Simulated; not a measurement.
A short molecular-dynamics run on C$_{3}$H$_{8}$OSi, SMILES `CC[SiH]1CO1`.

```yaml
crystal:
  periodic: [false, false, false]
  atoms:
    - {symbol: C, position_ang: [-1.588181, 0.850530, 0.886170]}
    - {symbol: C, position_ang: [-0.072093, 0.718328, 0.735691]}
    - {symbol: Si, position_ang: [0.435092, -0.834670, -0.148712]}
    - {symbol: C, position_ang: [1.707925, -0.910221, -1.427041]}
    - {symbol: O, position_ang: [0.281183, -0.872361, -1.804713]}
    - {symbol: H, position_ang: [-1.854387, 1.760919, 1.428244]}
    - {symbol: H, position_ang: [-2.012246, 0.006332, 1.436328]}
    - {symbol: H, position_ang: [-2.081144, 0.889479, -0.087846]}
    - {symbol: H, position_ang: [0.339507, 1.567949, 0.182326]}
    - {symbol: H, position_ang: [0.410761, 0.724028, 1.719863]}
    - {symbol: H, position_ang: [0.007731, -2.068395, 0.556412]}
    - {symbol: H, position_ang: [2.194320, -1.841826, -1.710000]}
    - {symbol: H, position_ang: [2.251934, -0.024795, -1.752024]}
basis:
  gaussian: {orbitals: def2-SVP}
hamiltonian: {xc: {name: PBE}}
md: {timestep: 0.5 fs, n_steps: 50, ensemble: nvt_langevin, temperature: 500, initial_velocities: maxwell_boltzmann, friction: 0.01, seed: 170}
```

```sh
$ dft run in.yaml --threads 4 --pin off --events-out ev --progress --plain --max-ram 10444MiB
```

| step | time (fs) | potential energy (eV) | kinetic (eV) | T (K) | conserved (eV) |
| --- | --- | --- | --- | --- | --- |
| 0 | 0.0 | -13148.3611 | 0.7756 | 462 | – |
| 1 | 0.5 | -13148.3076 | 0.7381 | 439 | – |
| 2 | 1.0 | -13148.2279 | 0.6733 | 401 | – |
| 3 | 1.5 | -13148.1485 | 0.5576 | 332 | – |
| 4 | 2.0 | -13148.0923 | 0.5273 | 314 | – |
| 5 | 2.5 | -13148.0634 | 0.4960 | 295 | – |
| 6 | 3.0 | -13148.0568 | 0.4650 | 277 | – |
| 7 | 3.5 | -13148.0633 | 0.4794 | 285 | – |
| 8 | 4.0 | -13148.0613 | 0.5192 | 309 | – |
| 9 | 4.5 | -13148.0332 | 0.5158 | 307 | – |
| 10 | 5.0 | -13147.9798 | 0.4206 | 250 | – |
| 11 | 5.5 | -13147.9108 | 0.4073 | 242 | – |
| 12 | 6.0 | -13147.8354 | 0.3408 | 203 | – |
| 13 | 6.5 | -13147.7704 | 0.3079 | 183 | – |
| 14 | 7.0 | -13147.7293 | 0.2865 | 170 | – |
| 15 | 7.5 | -13147.7243 | 0.3024 | 180 | – |
| 16 | 8.0 | -13147.7622 | 0.3504 | 209 | – |
| 17 | 8.5 | -13147.8372 | 0.4374 | 260 | – |
| 18 | 9.0 | -13147.9307 | 0.5035 | 300 | – |
| 19 | 9.5 | -13148.0265 | 0.5671 | 337 | – |
| 20 | 10.0 | -13148.1137 | 0.6375 | 379 | – |
| 21 | 10.5 | -13148.1781 | 0.6884 | 410 | – |
| 22 | 11.0 | -13148.2083 | 0.7335 | 437 | – |
| 23 | 11.5 | -13148.1996 | 0.7289 | 434 | – |
| 24 | 12.0 | -13148.1586 | 0.6629 | 394 | – |
| 25 | 12.5 | -13148.1020 | 0.6343 | 377 | – |
| 26 | 13.0 | -13148.0512 | 0.5807 | 346 | – |
| 27 | 13.5 | -13148.0302 | 0.5129 | 305 | – |
| 28 | 14.0 | -13148.0540 | 0.5352 | 318 | – |
| 29 | 14.5 | -13148.1054 | 0.5729 | 341 | – |
| 30 | 15.0 | -13148.1519 | 0.6060 | 361 | – |
| 31 | 15.5 | -13148.1733 | 0.6226 | 371 | – |
| 32 | 16.0 | -13148.1609 | 0.6103 | 363 | – |
| 33 | 16.5 | -13148.1177 | 0.5857 | 349 | – |
| 34 | 17.0 | -13148.0579 | 0.5191 | 309 | – |
| 35 | 17.5 | -13147.9960 | 0.4944 | 294 | – |
| 36 | 18.0 | -13147.9424 | 0.4605 | 274 | – |
| 37 | 18.5 | -13147.9100 | 0.4139 | 246 | – |
| 38 | 19.0 | -13147.9063 | 0.4266 | 254 | – |
| 39 | 19.5 | -13147.9235 | 0.4170 | 248 | – |
| 40 | 20.0 | -13147.9534 | 0.4653 | 277 | – |
| 41 | 20.5 | -13147.9944 | 0.4809 | 286 | – |
| 42 | 21.0 | -13148.0415 | 0.4900 | 292 | – |
| 43 | 21.5 | -13148.0859 | 0.5367 | 319 | – |
| 44 | 22.0 | -13148.1117 | 0.5707 | 340 | – |
| 45 | 22.5 | -13148.1037 | 0.5457 | 325 | – |
| 46 | 23.0 | -13148.0561 | 0.5172 | 308 | – |
| 47 | 23.5 | -13147.9814 | 0.4721 | 281 | – |
| 48 | 24.0 | -13147.9124 | 0.4122 | 245 | – |
| 49 | 24.5 | -13147.8765 | 0.3745 | 223 | – |
| 50 | 25.0 | -13147.8841 | 0.3879 | 231 | – |

Velocities are drawn at the set temperature; a run this short doesn't reach equilibrium.

Frames (Å, forces in eV/Å):

```xyz
13
time=0.0 fs
C    -1.588    0.851    0.886    0.334   -0.012   -0.017
C    -0.072    0.718    0.736   -0.278   -0.121   -0.067
Si    0.435   -0.835   -0.149   -0.100   -0.050    1.345
C     1.708   -0.910   -1.427   -0.103    0.004   -0.119
O     0.281   -0.872   -1.805   -0.312   -0.014   -1.281
H    -1.854    1.761    1.428   -0.170    0.465    0.281
H    -2.012    0.006    1.436   -0.248   -0.416    0.284
H    -2.081    0.889   -0.088   -0.279    0.026   -0.488
H     0.340    1.568    0.182    0.231    0.420   -0.271
H     0.411    0.724    1.720    0.258    0.009    0.481
H     0.008   -2.068    0.556   -0.074   -0.274    0.157
H     2.194   -1.842   -1.710    0.355   -0.562   -0.143
H     2.252   -0.025   -1.752    0.386    0.525   -0.163
13
time=2.0 fs
C    -1.604    0.860    0.881    1.506    0.368    1.470
C    -0.068    0.722    0.750   -1.363   -2.397    1.229
Si    0.434   -0.839   -0.159   -0.666   -0.250    2.454
C     1.697   -0.895   -1.406    0.972   -1.868   -0.931
O     0.295   -0.876   -1.805   -0.770    0.356   -1.691
H    -1.815    1.781    1.460   -0.357    0.090   -0.275
H    -2.028    0.034    1.442   -0.261   -0.670    0.579
H    -2.083    0.827   -0.063   -0.826    0.391   -1.601
H     0.335    1.512    0.222    1.152    2.402   -1.583
H     0.420    0.729    1.742    0.022   -0.061    0.187
H    -0.004   -2.118    0.503    0.025    0.093    0.075
H     2.183   -1.844   -1.755   -0.036    0.162    0.417
H     2.286   -0.076   -1.757    0.601    1.382   -0.331
13
time=4.0 fs
C    -1.612    0.869    0.879    0.625   -0.120    0.906
C    -0.064    0.719    0.765   -0.920   -1.352    0.449
Si    0.430   -0.843   -0.164   -1.124   -0.669    3.155
C     1.687   -0.886   -1.387    2.602   -1.341   -2.082
O     0.307   -0.877   -1.807   -1.111    0.601   -1.856
H    -1.787    1.807    1.485   -0.485   -0.426   -0.803
H    -2.052    0.028    1.461    0.147    0.078    0.160
H    -2.123    0.778   -0.103    0.055    0.698    0.039
H     0.353    1.530    0.204    0.550    1.108   -0.675
H     0.420    0.727    1.772   -0.124   -0.023   -0.161
H    -0.007   -2.181    0.457    0.132    0.598   -0.030
H     2.175   -1.830   -1.781   -0.105    0.274    0.710
H     2.334   -0.075   -1.773   -0.242    0.572    0.187
13
time=6.0 fs
C    -1.615    0.878    0.875   -0.365   -0.734    0.168
C    -0.061    0.712    0.782   -0.207    0.730   -1.317
Si    0.424   -0.848   -0.163   -1.217   -0.769    3.152
C     1.684   -0.878   -1.374    3.462   -0.437   -2.702
O     0.314   -0.876   -1.812   -1.191    0.734   -1.706
H    -1.775    1.834    1.478   -0.535   -0.669   -0.958
H    -2.073    0.021    1.487    0.495    0.802   -0.352
H    -2.171    0.761   -0.156    0.938    0.841    1.532
H     0.389    1.588    0.148   -0.514   -1.143    0.990
H     0.398    0.731    1.798   -0.015    0.034   -0.204
H    -0.005   -2.218    0.416    0.129    0.755    0.010
H     2.168   -1.811   -1.781    0.019    0.103    0.725
H     2.372   -0.049   -1.784   -0.998   -0.246    0.664
13
time=8.0 fs
C    -1.620    0.886    0.872   -0.493   -1.020   -0.074
C    -0.060    0.704    0.791   -0.229    1.447   -1.736
Si    0.416   -0.855   -0.158   -0.943   -0.611    2.548
C     1.689   -0.868   -1.370    2.897    0.506   -2.263
O     0.316   -0.875   -1.818   -1.056    0.782   -1.387
H    -1.785    1.848    1.433   -0.489   -0.360   -0.644
H    -2.092    0.045    1.509    0.579    0.912   -0.539
H    -2.190    0.781   -0.160    1.093    0.674    1.618
H     0.408    1.615    0.126   -0.820   -1.847    1.507
H     0.368    0.741    1.821    0.089    0.017   -0.279
H     0.007   -2.233    0.373    0.040    0.612    0.172
H     2.157   -1.782   -1.748    0.475   -0.661    0.342
H     2.381   -0.027   -1.775   -1.144   -0.452    0.737
13
time=10.0 fs
C    -1.625    0.890    0.869    0.433   -0.474    0.396
C    -0.062    0.702    0.792   -0.690    0.954   -1.213
Si    0.407   -0.863   -0.149   -0.415   -0.261    1.482
C     1.701   -0.855   -1.374    1.075    0.550   -1.034
O     0.315   -0.875   -1.826   -0.667    0.728   -0.915
H    -1.816    1.856    1.367   -0.318    0.207   -0.134
H    -2.096    0.109    1.522    0.231    0.198   -0.192
H    -2.162    0.829   -0.111    0.365    0.222    0.197
H     0.394    1.583    0.162   -0.511   -1.266    1.003
H     0.347    0.743    1.825    0.170   -0.039   -0.184
H     0.008   -2.234    0.334   -0.066    0.288    0.375
H     2.167   -1.761   -1.697    0.851   -1.381   -0.077
H     2.348   -0.023   -1.743   -0.459    0.274    0.297
13
time=12.0 fs
C    -1.630    0.891    0.867    2.036    0.688    1.225
C    -0.067    0.703    0.791   -1.761   -0.980    0.272
Si    0.397   -0.870   -0.140    0.110    0.180    0.420
C     1.715   -0.840   -1.381   -0.371   -1.450   -0.136
O     0.311   -0.875   -1.837   -0.106    0.628   -0.383
H    -1.854    1.867    1.299   -0.088    0.653    0.286
H    -2.088    0.185    1.534   -0.476   -0.979    0.592
H    -2.120    0.878   -0.064   -0.783   -0.260   -1.934
H     0.365    1.517    0.229    0.532    0.774   -0.534
H     0.340    0.739    1.821    0.188   -0.112   -0.017
H     0.010   -2.227    0.314   -0.176   -0.097    0.538
H     2.208   -1.784   -1.642    0.386   -0.363   -0.011
H     2.307   -0.006   -1.695    0.507    1.317   -0.317
13
time=14.0 fs
C    -1.629    0.892    0.869    1.410    1.275    1.016
C    -0.077    0.701    0.791   -2.472   -2.612    1.661
Si    0.386   -0.878   -0.130    0.527    0.415   -0.499
C     1.726   -0.830   -1.389   -0.594   -2.213    0.183
O     0.308   -0.873   -1.851    0.433    0.476    0.168
H    -1.891    1.897    1.253    0.248    0.262    0.279
H    -2.094    0.222    1.577   -0.473   -0.890    0.300
H    -2.113    0.910   -0.079   -0.636   -0.581   -1.481
H     0.350    1.471    0.265    1.461    2.512   -1.791
H     0.343    0.734    1.819    0.092   -0.161   -0.069
H     0.008   -2.229    0.309   -0.237   -0.295    0.591
H     2.258   -1.821   -1.583   -0.227    0.952   -0.033
H     2.285    0.051   -1.655    0.468    0.861   -0.324
13
time=16.0 fs
C    -1.627    0.900    0.870   -0.782    0.992    0.227
C    -0.095    0.692    0.796   -0.859   -0.298    0.100
Si    0.376   -0.885   -0.123    0.743    0.386   -1.139
C     1.735   -0.828   -1.396   -0.405   -0.856    0.317
O     0.303   -0.874   -1.866    0.863    0.284    0.677
H    -1.916    1.934    1.230    0.501   -0.426    0.034
H    -2.117    0.223    1.633    0.170    0.100   -0.856
H    -2.137    0.906   -0.148    0.394   -0.637    0.764
H     0.373    1.516    0.241    0.218    0.229   -0.314
H     0.359    0.724    1.810   -0.014   -0.145   -0.001
H     0.005   -2.240    0.333   -0.209   -0.188    0.488
H     2.292   -1.827   -1.526   -0.383    1.275   -0.278
H     2.282    0.133   -1.628   -0.238   -0.716   -0.019
13
time=18.0 fs
C    -1.628    0.910    0.871   -1.790    0.541   -0.260
C    -0.115    0.681    0.803    0.499    1.423   -1.194
Si    0.369   -0.892   -0.119    0.715    0.115   -1.470
C     1.743   -0.827   -1.401   -1.014    0.876    0.593
O     0.298   -0.877   -1.883    1.145    0.065    1.190
H    -1.926    1.952    1.216    0.540   -0.547   -0.067
H    -2.138    0.231    1.657    0.445    0.460   -1.257
H    -2.152    0.876   -0.192    0.840   -0.454    1.798
H     0.400    1.566    0.201   -0.777   -1.499    0.833
H     0.372    0.721    1.800   -0.087   -0.120    0.079
H    -0.009   -2.257    0.384   -0.077    0.192    0.229
H     2.311   -1.786   -1.483    0.004    0.511   -0.560
H     2.256    0.195   -1.603   -0.444   -1.564    0.086
13
time=20.0 fs
C    -1.632    0.921    0.872   -1.367   -0.067   -0.365
C    -0.131    0.673    0.805    1.197    1.652   -1.042
Si    0.364   -0.901   -0.117    0.650    0.037   -1.629
C     1.746   -0.827   -1.402   -2.331    2.312    0.900
O     0.296   -0.884   -1.900    1.259   -0.162    1.592
H    -1.910    1.946    1.202    0.303    0.099    0.047
H    -2.140    0.258    1.643    0.235    0.160   -0.820
H    -2.139    0.833   -0.173    0.604   -0.215    1.410
H     0.390    1.566    0.193   -0.858   -1.671    0.917
H     0.395    0.723    1.799   -0.395   -0.159   -0.278
H    -0.019   -2.257    0.446    0.013    0.360    0.003
H     2.334   -1.713   -1.459    0.853   -1.131   -0.771
H     2.212    0.201   -1.592   -0.163   -1.216    0.037
13
time=22.0 fs
C    -1.639    0.931    0.874    0.132   -0.385    0.481
C    -0.143    0.670    0.807    1.006    0.619   -0.536
Si    0.363   -0.909   -0.118    0.481    0.100   -1.478
C     1.741   -0.821   -1.400   -2.619    0.793    1.084
O     0.295   -0.891   -1.912    1.224   -0.299    1.803
H    -1.878    1.939    1.196   -0.050    0.857    0.202
H    -2.139    0.278    1.602   -0.203   -0.397    0.142
H    -2.105    0.783   -0.101   -0.308   -0.093   -0.524
H     0.352    1.509    0.214   -0.281   -0.651    0.267
H     0.405    0.716    1.794   -0.495   -0.175   -0.302
H    -0.029   -2.243    0.513    0.086    0.382   -0.203
H     2.378   -1.681   -1.459    0.578   -0.989   -0.746
H     2.169    0.167   -1.585    0.448    0.237   -0.190
13
time=24.0 fs
C    -1.644    0.936    0.878    1.253    0.523    2.077
C    -0.150    0.671    0.807   -0.146   -1.693    0.619
Si    0.361   -0.918   -0.119    0.265    0.271   -1.183
C     1.726   -0.814   -1.393   -1.577   -2.431    0.998
O     0.295   -0.895   -1.917    1.089   -0.375    1.848
H    -1.854    1.962    1.210   -0.152    0.328   -0.077
H    -2.153    0.281    1.567   -0.410   -0.701    0.879
H    -2.081    0.734   -0.040   -1.251   -0.116   -2.607
H     0.303    1.431    0.236    0.981    1.555   -1.251
H     0.406    0.704    1.779   -0.386   -0.139   -0.035
H    -0.031   -2.221    0.567    0.112    0.266   -0.315
H     2.443   -1.698   -1.484   -0.867    0.650   -0.485
H     2.138    0.130   -1.592    1.091    1.863   -0.467
13
time=25.0 fs
C    -1.645    0.938    0.883    0.804    0.593    1.628
C    -0.153    0.671    0.808   -0.655   -2.527    0.864
Si    0.361   -0.923   -0.120    0.137    0.420   -1.018
C     1.717   -0.813   -1.388   -0.850   -2.395    0.683
O     0.297   -0.898   -1.919    0.971   -0.424    1.840
H    -1.846    1.981    1.219   -0.159   -0.138   -0.275
H    -2.170    0.277    1.560   -0.262   -0.546    0.870
H    -2.086    0.708   -0.045   -0.954    0.157   -1.995
H     0.290    1.406    0.236    1.397    2.293   -1.775
H     0.405    0.691    1.767   -0.234   -0.085    0.237
H    -0.026   -2.207    0.591    0.096    0.139   -0.331
H     2.465   -1.696   -1.502   -1.223    0.944   -0.361
H     2.133    0.135   -1.602    0.934    1.569   -0.368
```

Run time 59 s (4 threads of an Arm Neoverse V1 on a shared host); peak host memory 0.52 GiB.
